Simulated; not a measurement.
A made-up structure of CH4AlBSi, singlet:

```
atom    x (Å)    y (Å)    z (Å)
  B1   0.2649   2.7979   0.9660
 Al2   0.4560  -0.6444   0.5105
  C3   0.1371   1.2316   0.4564
 Si4  -0.4481  -1.8105  -1.0168
  H5  -1.7410  -2.3815  -0.8801
  H6   0.1963  -2.0858  -2.2519
  H7   1.3620  -1.2715   1.6600
  H8  -0.1932   3.7526   0.5174
```

It is relaxed with PBE-D4/def2-SVP and then PBE0-D4/def2-TZVP. Atoms count as bonded within 1.22 times the sum of their covalent radii (H–H: 0.88 Å). The end point is not checked to be a true minimum.

(1) Does its bonding change? (A judgement: the text doesn't fix the answer.)

## Answers

(1) Computed: Yes. Formed: B1–Al2, C3–Si4; broken: none.

Where it ends: The first stage lowers the energy by 5.38 eV in 27 steps. It ends as CH₄AlBSi ([BH]1[C]2[SiH2][AlH]12):
```tsv
atom	x (Å)	y (Å)	z (Å)
B1	0.0133	1.6445	0.3654
Al2	0.7231	-0.4888	0.9155
C3	-0.3575	0.5782	-0.3815
Si4	-0.4970	-1.1656	-0.9457
H5	-1.8713	-1.7234	-0.8801
H6	0.0996	-1.4284	-2.2794
H7	1.6284	-0.4427	2.2002
H8	0.2952	2.6147	0.9670
```

Labels in which every atom is bracketed show which atoms are joined, not bond orders.

For scale, one of the runs: PBE0-D4/def2-TZVP relaxation, 160 basis functions, launched by `dft run in.yaml --threads 2 --pin off --events-out ev --progress --plain --max-ram 4352MiB`. Hardware: 2 CPU threads of an Arm Neoverse V2, shared host. Wall time about 24 s.
